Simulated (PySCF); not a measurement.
**Rn⁵⁶⁺: ionisation energy**

Rn⁵⁶⁺ [Ar] 3d10 4s2 (1S) → Rn⁵⁷⁺ [Ar] 3d10 4s1 (2S), as a difference of total energies. Calculation: PySCF 2.14, in an uncontracted even-tempered set (18 s from 8.3 bohr⁻², ratio 2.5; 14 p from 11 bohr⁻², ratio 2.5; 7 d from 19 bohr⁻², ratio 2.5; 4 f from 48 bohr⁻², ratio 2.7; 4 g from 72 bohr⁻², ratio 2.7); the spin-free X2C one-electron Hamiltonian (Gaussian nucleus). Correlated levels: outer shells: [Ne] frozen; virtual orbitals above 40 to 60 times the deepest correlated orbital energy dropped. The calculations carry no spin-orbit coupling.

```
                method  ionisation energy (eV)
                   UHF                  3693.1
                   LDA                  3702.8
                   PBE                  3704.1
                  PBE0                  3701.6
                r2SCAN                  3696.6
                 B97-3                  3700.7
                 TPSSh                  3700.5
    MP2 (outer shells)                  3696.1
SCS-MP2 (outer shells)                  3696.1
```

Task: How much does correlation contribute at MP2 (outer shells)?

Result: 3696.1 − (3693.1) = 3.0 eV, measured against UHF.

Breit and QED terms and the two-electron picture change are absent.

For comparison: 3699 ± 5 eV (theoretical estimate listed by NIST; NIST Atomic Spectra Database, ionization energies).
